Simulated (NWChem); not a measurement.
|  | SMILES | formula | geometry optimised at |
|---|---|---|---|
| A | NC[SiH](F)F | CH5F2NSi | PBE0/def2-SVP |
| B | CCN[SiH3] | C2H9NSi | PBE0/def2-SVP |
| C | [Si@@H](N)(CF)F | CH5F2NSi | PBE0/def2-SVP |
| D | CC[SiH2]N | C2H9NSi | PBE0/def2-SVP |

Task: Rank by solvation free energy in water, lowest first, as NWChem gives it at PBE0/def2-SVP with SMD on gas-phase geometries. Flexible species stand in one conformer each, which need not be the lowest.

Result: A (-3.6 kcal/mol), C (-2.9 kcal/mol), D (-0.1 kcal/mol), B (0.9 kcal/mol)
